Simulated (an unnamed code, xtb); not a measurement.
One start, two levels: C3H8Ge2 (intended: SMILES [GeH3][CH2][C]1=[CH][GeH2]1), bond C2-C3 stretched by 1.4 A.

```xyz
13

Ge     0.9305     1.9118    -1.5598
C     -0.4145     0.5135    -1.6958
C     -0.5863    -0.9105     0.8123
C     -1.3804    -1.2116     1.9963
Ge     0.2515    -2.0011     1.9960
H      2.3021     1.2719    -1.2255
H      0.5326     2.8980    -0.4321
H      1.0233     2.6707    -2.9078
H     -1.3977     0.9702    -1.9306
H     -0.1329    -0.1930    -2.5034
H     -2.3112    -1.0622     2.5317
H      0.0505    -3.5299     1.8399
H      1.1327    -1.3279     3.0788
```
Charge 0, spin multiplicity 1.

With GFN2-xTB in xtb the first stationary point (minimum) lies 6.33 eV below the start; it ends as a complex of C3H6Ge + GeH2 (closest contact C4···Ge5 2.6 Å); point group C1.

Question: What does PBE0/def2-TZVP, restricted as run in the unnamed code give from the same start?

Answer: A different structure: the first stationary point (minimum) lies 5.68 eV below the start; the intended bonds are there; point group C1.
Bonds (Å): Ge1–C2 1.974, Ge1–H6 1.537, Ge1–H7 1.537, Ge1–H8 1.539, C2–C3 1.470, C2–H9 1.095, C2–H10 1.093, C3–C4 1.325, C3–Ge5 1.923, C4–Ge5 1.905, C4–H11 1.084, Ge5–H12 1.532, Ge5–H13 1.532; angles (°): C2–Ge1–H6 109.8, C2–Ge1–H7 109.5, C2–Ge1–H8 109.3, H6–Ge1–H7 109.4, H6–Ge1–H8 109.3, H7–Ge1–H8 109.5, Ge1–C2–C3 110.8, Ge1–C2–H9 108.1, Ge1–C2–H10 106.6, C3–C2–H9 111.4, C3–C2–H10 111.2, H9–C2–H10 108.5, C2–C3–C4 139.6, C2–C3–Ge5 151.3 (the first ones only). PBE0: Another start of this set ends 0.290 eV lower at this level ([CH3][GeH2][C]1=[CH][GeH2]1; C1).
PBE0: The multiplicity was held at 1; other spin states were not compared, and one may lie lower. Bonds are judged by distance (1.2 times the sum of covalent radii, 1.32 for bridging hydrogen, 1.5 where pieces are held stiffly; atoms across a flat four-ring of two O, N, S or halogen bridges, and doubly bridged s-block atoms, are not joined).
